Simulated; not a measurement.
Results of a calculation; reference values are marked as such.
All-electron atom: Np30+ in [Kr] 4d10 4f14 5s2 5p1. Code: a radial shooting solver on a logarithmic mesh with Libxc functionals. Model: Dirac Kohn-Sham, exchange-only PBE, spin-unpolarised, spherical densities, finite nucleus; open shells fill j = l - 1/2 first; Fermi nuclear charge, rms radius 5.7436 fm.

Normalised radial functions P(r) = r R(r) (large component), r in bohr:

r,4f5/2
0.0007966,0.0000
0.001037,0.0000
0.001351,0.0000
0.001745,0.0000
0.002272,0.0000
0.002958,0.0000
0.003821,0.0000
0.004976,0.0000
0.006479,0.0001
0.008437,0.0003
0.0109,0.0007
0.01419,0.0017
0.01848,0.0041
0.02406,0.0100
0.03108,0.0229
0.04047,0.0523
0.0527,0.1137
0.06862,0.2328
0.08864,0.4337
0.1154,0.7516
0.1503,1.1626
0.1942,1.5596
0.2528,1.8049
0.3292,1.7339
0.4286,1.3400
0.5537,0.8116
0.721,0.3468
0.9388,0.0948
1.222,0.0143
1.579,0.0011
2.056,0.0000

4f5/2: eigenvalue -1204.8 eV, 0 radial nodes, <r> = 0.333 bohr, 90 % of the charge inside 0.510 bohr.

The run behind this needed 0.11 s (wall time) on one thread (processor not recorded).
